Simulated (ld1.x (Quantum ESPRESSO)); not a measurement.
**Pseudopotential generation for titanium (Ti): PAW, PBE, fully relativistic.**

ld1.x (Quantum ESPRESSO) 7.5 input, shortened:

```
&input
   title='Ti', zed=22., rel=2, dft='PBE', iswitch=3,
   config='[Ar] 3d2 4s2 4p0', rel_dist='average'
 /
 &inputp
   pseudotype=3, lpaw=.true., tm=.true., lloc=-1, rcloc=1.30,
   nlcc=.true., new_core_ps=.true., rcore=1.25,
   which_augfun='PSQ', rmatch_augfun_nc=.true.
 /
6
3S  1  0   2.00   0.00  1.35  1.40  0.0
4S  2  0   2.00   0.00  1.35  1.40  0.0
3P  2  1   6.00   0.00  1.50  1.80  0.0
4P  3  1   0.00   0.00  1.50  1.80  0.0
3D  3  2   2.00   0.00  1.30  1.50  0.0
3D  3  2   0.00   0.95  1.30  1.50  0.0
 &test
   configts(1)='3s2 3p6 3d2 4s2 4p0'
 /
```

Open shells are filled in proportion to 2j + 1 (rel_dist='average').

All-electron outer shells of the reference configuration (PBE, scalar-relativistic, ld1.x):

| shell | level (eV) | outermost node (bohr) | outermost maximum (bohr) |
| --- | --- | --- | --- |
| 2s | -536.94 | 0.09 | 0.27 |
| 2p | -444.26 | – | 0.22 |
| 3s | -62.63 | 0.40 | 0.87 |
| 3p | -38.86 | 0.37 | 0.90 |
| 4s | -4.47 | 1.24 | 2.92 |
| 3d | -4.26 | – | 0.98 |
| 4p | -1.47 | 1.39 | 3.80 |

Results:

```
Largest excitation error                  : +110 meV (all-electron minus pseudo) for 3s2 3p5 3d2 4s2 4p0, out of 7 test configurations
Density cutoff estimated by the generator : 290 Ry
```

The ghost test of this file was not conclusive.

Generation and tests took about 3.3 s on one core of a shared server CPU.
